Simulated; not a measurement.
Cost and result for the atomization energy of `F[SiH](F)/C=C\[SiH3]` (12 atoms, 11 bonds).

```xyz
12

F     0.5629   -3.0320   -0.9968
Si   -0.1497   -1.6367   -0.7264
F    -1.4264   -1.9362    0.1716
C     1.0680   -0.5793    0.1799
C     0.8725    0.6784    0.5936
Si   -0.6948    1.6706    0.3721
H    -0.6226   -1.1123   -2.0213
H     2.0356   -1.0443    0.3775
H     1.6940    1.1758    1.1122
H    -0.3842    2.9536   -0.3113
H    -1.6572    0.8886   -0.4465
H    -1.2981    1.9738    1.6954
```

Charge 0, multiplicity 1. The geometry is a stationary point of PBE0-D4/def2-TZVP. It is one conformer, not always the lowest. Program: an electronic-structure code. All runs use 2 threads of an AMD EPYC 7R13 on a shared host and a share of an NVIDIA H100 80 GB. Times are those of one run each, without the atoms' runs, and a repeat can differ threefold. Electronic energies, without spin–orbit coupling; frozen cores. CCSD(T)/CBS adds CCSD(T) − MP2 in def2-TZVPP to the MP2 limit, and its time is that of the two runs behind it. T1 = 0.012; the RHF reference is unstable towards UHF. B3LYP takes the VWN-RPA correlation (the form of Gaussian; ORCA's B3LYP/G).

CCSD(T)/CBS is a level of theory with its own doubt, some kJ/mol a heavy atom from the limit and from the frozen cores, so smaller differences don't rank the functionals.

```json
{"level": "PBE0-D4/def2-TZVPP", "functions": "292", "wall time": "1.6 s", "atomization (kJ/mol)": "4586.8", "difference from CCSD(T)/CBS": "-42.0", "per bond": "-3.8"}
{"level": "PBE-D4/def2-TZVPP (with forces)", "functions": "292", "wall time": "2 s", "atomization (kJ/mol)": "4654.6", "difference from CCSD(T)/CBS": "25.8", "per bond": "2.3"}
{"level": "B3LYP-D4/def2-TZVPP (with forces)", "functions": "292", "wall time": "2.2 s", "atomization (kJ/mol)": "4604.4", "difference from CCSD(T)/CBS": "-24.4", "per bond": "-2.2"}
{"level": "B2PLYP/def2-TZVPP", "functions": "292", "wall time": "2.4 s", "atomization (kJ/mol)": "4566.1", "difference from CCSD(T)/CBS": "-62.7", "per bond": "-5.7"}
{"level": "r2SCAN-D4/def2-TZVPP (with forces)", "functions": "292", "wall time": "2.5 s", "atomization (kJ/mol)": "4621.4", "difference from CCSD(T)/CBS": "-7.4", "per bond": "-0.7"}
{"level": "ωB97X-V/def2-TZVPP", "functions": "292", "wall time": "2.7 s", "atomization (kJ/mol)": "4629.7", "difference from CCSD(T)/CBS": "0.9", "per bond": "0.1"}
{"level": "CCSD(T)/def2-TZVPP", "functions": "292", "wall time": "3.4 s", "atomization (kJ/mol)": "4506.7", "difference from CCSD(T)/CBS": "-122.1", "per bond": "-11.1"}
{"level": "MP2/def2-QZVPP", "functions": "548", "wall time": "3.5 s", "atomization (kJ/mol)": "4665.3", "difference from CCSD(T)/CBS": "36.5", "per bond": "3.3"}
{"level": "ωB97M-V/def2-TZVPP (with forces)", "functions": "292", "wall time": "3.6 s", "atomization (kJ/mol)": "4623.9", "difference from CCSD(T)/CBS": "-4.9", "per bond": "-0.4"}
{"level": "CCSD(T)/CBS(def2)", "functions": "–", "wall time": "6.9 s", "atomization (kJ/mol)": "4628.8", "difference from CCSD(T)/CBS": "0.0", "per bond": "0.0"}
```

From PBE to PBE0 (25 % exact exchange), in def2-TZVPP and without D4, the atomization energy moves by −63.4 kJ/mol: exact exchange takes away binding that semilocal exchange gives to molecules. In def2-TZVPP, CCSD(T) changes the Hartree–Fock value by +1016.0 kJ/mol (the triples alone add +61.8 kJ/mol) and MP2 changes it by +1100.6 kJ/mol; breaking electron pairs costs correlation energy, which Hartree–Fock lacks. The D4 term adds +47.1 kJ/mol with B3LYP and +24.8 kJ/mol with PBE0; it sums over pairs of atoms, weighted by their polarisabilities, and B3LYP, whose exchange is more repulsive, gets the larger term.
